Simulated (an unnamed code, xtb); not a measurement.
Ranking isomers of CHAlF2O

3 gas-phase structures of CHAlF2O, found in a search over its isomers (lower ones may exist). Each was relaxed with GFN2-xTB:

A. `O=[CH][Al]([F])[F]`, a singlet
B. a singlet given by its coordinates
C. a singlet given by its coordinates

C (Å):

```yaml
atoms:
  - { symbol: C, position_ang: [0.4030, -1.8121, 0.7882] }
  - { symbol: Al, position_ang: [-0.6794, -0.2470, -0.1735] }
  - { symbol: F, position_ang: [-1.4637, -0.8447, -1.4862] }
  - { symbol: F, position_ang: [0.6891, 0.6672, -0.3246] }
  - { symbol: O, position_ang: [0.8993, -1.9509, 1.7779] }
  - { symbol: H, position_ang: [-1.4912, 0.0028, 1.0781] }
```

Close contacts (Å): C1–Al2 2.13, C1–O5 1.12, Al2–F3 1.64, Al2–F4 1.65, Al2–H6 1.51.

B (Å):

```xyz
6

C    -0.2731   -0.2668   -2.5301
Al   -0.7351   -0.0526    0.5115
F    -2.1444   -0.9131    0.4254
F    -0.7594    1.5992    0.5577
O    -0.4570   -0.1304   -1.4385
H     0.5051   -0.7578    0.9738
```

Close contacts (Å): C1–O5 1.12, Al2–F3 1.65, Al2–F4 1.65, Al2–O5 1.97, Al2–H6 1.50.

Question: Estimate their order in r2SCAN-D4/def2-SVP energy at these geometries, lowest first.

Answer: Calculated order at r2SCAN-D4/def2-SVP: C (0.0), B (24.0), A (24.1) kJ/mol. Less than 1 kcal/mol parts B and A, so the order within that pair means little.

Energies above the lowest of each column, in kJ/mol; the last columns are at PBE0-D3(BJ)/def2-SVP geometries (a dash: not run or not comparable):

```tsv
structure	GFN2-xTB	HF/STO-3G	r2SCAN-D4/def2-SVP	PBE0-D3(BJ)/def2-SVP	CCSD(T)/def2-SVP + ΔMP2/def2-TZVPP
C	1.2	28.9	0.0	0.0	0.0
B	0.0	0.0	24.0	30.7	22.9
A	27.3	43.5	24.1	40.8	–
```

CCSD(T)/def2-SVP + ΔMP2/def2-TZVPP puts C lowest of those it was run on; HF/STO-3G picks B. Some further structures that were screened fall inside this span and aren't listed. Flexible structures stand in one conformer each, not always the lowest. Frequencies (PBE0-D3(BJ)/def2-SVP) were run for B, C alone. ΔMP2 is the change of the MP2 energy from the smaller to the larger basis.

Programs: unnamed code, xtb 6.7.1.

Wall-clock times with 6 atoms in the input: unnamed code (15 runs), 0.81 s to 2.7 min each. They ran on one thread of AMD EPYC (Zen 3). The times give a sense of scale. The hosts were shared, so the times are rough. The unnamed code was a development build.
